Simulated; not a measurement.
Values are calculated unless marked as measured or tabulated.
Mc3+, configuration [Rn] 5f14 6d10 7s2 (not the ground configuration). Code: a radial shooting solver on a logarithmic mesh with Libxc functionals. Model: scalar-relativistic Kohn-Sham, r2SCAN, spin-polarised, spherical densities, finite nucleus; meta-GGA in the generalised Kohn-Sham scheme; Fermi nuclear charge, rms radius 6.1 fm (estimated from 0.836 A^(1/3) + 0.57 fm).

Radial electron density D(r) = 4 pi r^2 rho(r):

```
   r/bohr * D(r) (the largest magnitude, 244, reaches the edge; | marks zero)
0.0004354 |       *
0.0005069 |        *
0.0005901 |          *
 0.000687 |            *
0.0007998 |              *
 0.000931 |                *
 0.001084 |                   *
 0.001262 |                     *
 0.001457 |                        *
 0.001696 |                           *
 0.001975 |                              *
 0.002299 |                                 *
 0.002677 |                                   *
 0.003116 |                                      *
 0.003628 |                                        *
 0.004223 |                                         *
 0.004916 |                                         *
 0.005723 |                                        *
 0.006663 |                                       *
 0.007757 |                                     *
  0.00903 |                                   *
  0.01051 |                                  *
  0.01224 |                                 *
  0.01425 |                                   *
  0.01645 |                                      *
  0.01915 |                                           *
   0.0223 |                                                 *
  0.02596 |                                                     *
  0.03022 |                                                      *
  0.03518 |                                                    *
  0.04096 |                                               *
  0.04768 |                                           *
  0.05551 |                                           *
  0.06462 |                                              *
  0.07523 |                                                   *
  0.08758 |                                                      *
    0.102 |                                                   *
   0.1187 |                                           *
   0.1382 |                                     *
   0.1609 |                                      *
   0.1858 |                                         *
   0.2163 |                                          *
   0.2518 |                                   *
   0.2931 |                         *
   0.3412 |                  *
   0.3972 |                 *
   0.4625 |                  *
   0.5384 |                *
   0.6268 |             *
   0.7296 |         *
   0.8494 |       *
   0.9889 |     *
    1.151 |    *
     1.34 |   *
     1.56 |  *
    1.816 | *
    2.098 |*
    2.442 *
    2.843 *
    3.309 *
    3.853 *
    4.485 *
    5.222 *
```

D(r) has 5 maxima, at r = 0.00476, 0.0295, 0.0869, 0.204, 0.470 bohr, and minima at 0.0116, 0.0529, 0.148, 0.385 bohr, inside which lie 1.76, 10.45, 30.31, 62.79 electrons.

Run time: the calculation behind this took 0.26 s on one thread (processor not recorded).
